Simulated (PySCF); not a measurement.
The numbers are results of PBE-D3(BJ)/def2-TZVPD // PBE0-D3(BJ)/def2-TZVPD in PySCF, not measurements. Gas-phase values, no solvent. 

Reference species (SMILES): `C=C[B-][SiH3]` (charge -1, multiplicity 3).

The highest occupied spin orbital is 1.15 eV.

Changed species: `S[B-][SiH3]` (X = mercapto, multiplicity 3; the reference has X = vinyl, multiplicity 3).

Task: Give the shifts of the highest occupied spin orbital.

Result: the highest occupied spin orbital goes up by 0.08 eV, to 1.23 eV. In both anions this level lies above zero: it is unbound in PBE, as is common for anions because of self-interaction error, and is held in place only by the finite basis. Both values and the small shift therefore depend on the basis and are not electron detachment energies or their difference.
